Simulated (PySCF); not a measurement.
**Spectroscopy problems**

- coordinates at the GFN2-xTB level
- GIAO PBE0/pcSseg-1 shieldings
- program: PySCF 2.14.0 with density-fitted response routines
- one averaged value for each set of equivalent atoms, relativity neglected, one computed conformer, no solvent model

Shifts are taken against calculated references (same method and geometry level): TMS for ¹H (σref 31.72) and ¹³C (σref 186.93). Splittings of carbon signals by F and P are missing where no couplings were computed. Where no couplings were computed, multiplicities follow the n + 1 count of equivalent neighbours, and m marks all less simple cases (inequivalent or close neighbours, rings, F or P nearby). Acid and N–H amide carbonyl carbons lie up to 10 ppm further downfield in solution (hydrogen bonding). Shifts are as computed. Against solution values, carbons near 30 ppm lie about +3 ppm off and those near 130 ppm about +5 ppm; carbons on Cl a further +6 ppm (rms about the fit 2.1 ppm; single classes can miss by 10 ppm). Of 1328 compounds with measured shifts, 309 miss one by over three times the rms of a fit or turn the order of signals round; such compounds aren't used in these exercises. Signals without a measured value on file couldn't be tested in this way; 1H shifts scatter by 0.2 ppm about their fit, and single ones miss by 0.5 ppm. Carbons bonded to Cl come out too deshielded. OH and NH positions are gas-phase values without hydrogen bonding to other molecules.

(1) C4H7NO. ¹H NMR (400 MHz, computed): δ 8.13 (d, 1H), 5.96 (br, 1H), 4.19 (m, 1H), 4.17 (m, 1H), 2.49 (s, 3H). ¹³C{¹H} NMR (computed): δ 158.9, 150.7, 95.4, 24.1. Identify the compound.

(2) C6H7ClF2. ¹H NMR (400 MHz, computed): δ 7.12 (m, 1H), 5.68 (m, 1H), 2.03 (m, 2H), 1.12 (t, 3H). ¹³C{¹H} NMR (computed): δ 158.2, 157.5, 127.2, 125.7, 25.6, 16.7. Give a structure.

## Answers

(1) SMILES C=C(C)NC=O. Rings plus π bonds: 2 (no ring in the answer). 4 carbon signals for 4 carbons: no two carbons are equivalent. Carbon types of the structure: 1 × C, 1 × CH, 1 × CH2, 1 × CH3, leaving 1 H on heteroatoms. δC 158.9: amide carbonyl carbon; it is a carbonyl in resonance with an O or N lone pair, the region of acids, esters and amides. δC 150.7: alkene carbon bearing nitrogen; an sp2 carbon further deshielded by the attached heteroatom. δC 95.4: β carbon of an enol-ether or enamine type C=C; the O or N lone pair pushes π density onto this β carbon and shields it. δH 5.96: hydrogen on an amide-type nitrogen; labile proton, position sensitive to the medium.

This is the structure that produced the data.

(2) SMILES CC/C=C(F)\C(Cl)=C/F. Rings plus π bonds: 2 (no ring in the answer). 6 carbon signals for 6 carbons: no two carbons are equivalent. Carbon types of the structure: 2 × C, 2 × CH, 1 × CH2, 1 × CH3, which accounts for all hydrogens. δC 158.2, 127.2: alkene CH; the olefinic region. δC 157.5, 125.7: fully substituted alkene carbon; the olefinic region. δC 16.7: methyl carbon; a saturated carbon with 1 carbon neighbour and no heteroatom attached. δH 7.12, 5.68: hydrogen on an alkene CH; olefinic region.

The data come from this structure; uniqueness wasn't tested.

Cost: of two timed runs behind this (PBE0/pcSseg-1 NMR shielding; inputs of 13 to 16 atoms), the shorter took 12 s of wall time and the longer 49 s, on one thread of Intel Xeon 6975P-C or Intel Xeon Platinum 8488C. The hosts were shared with other jobs, which can slow a run.
